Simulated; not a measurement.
A structure relaxed at B3LYP-D4/def2-SVP, charge 0, singlet:

Cartesian coordinates in Å:
```
Si 0.962 -0.011 2.917
Si -0.302 -2.695 -0.456
Si -1.642 -0.629 -1.607
Si -0.616 1.124 -2.993
Si 0.958 -1.442 0.948
Si -0.001 1.113 -0.826
C -0.083 -0.752 -0.460
C 0.518 1.296 1.739
C 0.205 1.995 0.739
```

Question: Give its formula.

Answer: Si6C3.

Question: Summarise the bond lengths by kind (pairs closer than 1.2 times the sum of covalent radii, bridged metal pairs left out).

Answer: 6 × C–Si 1.81 to 1.96 Å; 5 × Si–Si 2.25 to 2.52 Å; 1 × C–C 1.26 Å.

The restricted singlet is unstable towards broken spin symmetry in Hartree–Fock (as tested in another run); at B3LYP-D4/def2-SVP this wasn't settled. Another isomer (singlet) lies 0.63 eV lower at PBE0-D4/def2-TZVP; other spin states weren't run for this one.

The B3LYP-D4/def2-SVP relaxation behind this (9 atoms in its input) took 1.8 min of wall time on 4 threads of Arm Neoverse V1. The host was shared, so the time is rough. The program was a development build.
